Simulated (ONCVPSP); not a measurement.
# PBE ONCV dataset for Al, scalar-relativistic all-electron reference.

```json
{
 "Element": "Al (Z = 13)",
 "Generator": "ONCVPSP 4.0.1",
 "Type": "optimised norm-conserving Vanderbilt (ONCV)",
 "Functional": "PBE",
 "Relativity": "scalar-relativistic",
 "Frozen core": "[Ne]",
 "Valence charge": "3",
 "Reference configuration": "3s1.5 (charge +1.5)",
 "Partial waves": "3s: rc 1.50 bohr, ncon 4, nbas 8, qcut 4.8 1/bohr, 2 projectors, debl 4 Ha; p scattering state at 0.4 Ha: rc 1.25 bohr, ncon 4, nbas 7, qcut 6.6 1/bohr, 1 projector; d scattering state at 0.03 Ha: rc 1.45 bohr, ncon 4, nbas 8, qcut 7.3 1/bohr, 2 projectors, debl 0.4 Ha",
 "Local potential": "polynomial inside 1.10 bohr (lpopt 5, dvloc0 2 Ha)",
 "Core correction": "none"
}
```

All-electron outer shells of the reference configuration (PBE, scalar-relativistic, ld1.x):

```
shell  level (eV)  outermost node (bohr)  outermost maximum (bohr)
   2p      -83.91                      –                      0.43
   3s      -19.20                   0.79                      1.96
```

Is a potential produced?

No. ONCVPSP 4.0.1 stopped with "optimize: ERROR ps0norm > uunorm, code will stop": the continuity conditions at rc already need more norm inside rc than the all-electron wave has, so norm conservation cannot be met. It happened in the s channel.

The ONCVPSP run behind this lasted 0.45 s of wall time on one thread (processor not recorded). Launch command: `oncvpsp.x < Al.dat > Al.out`.
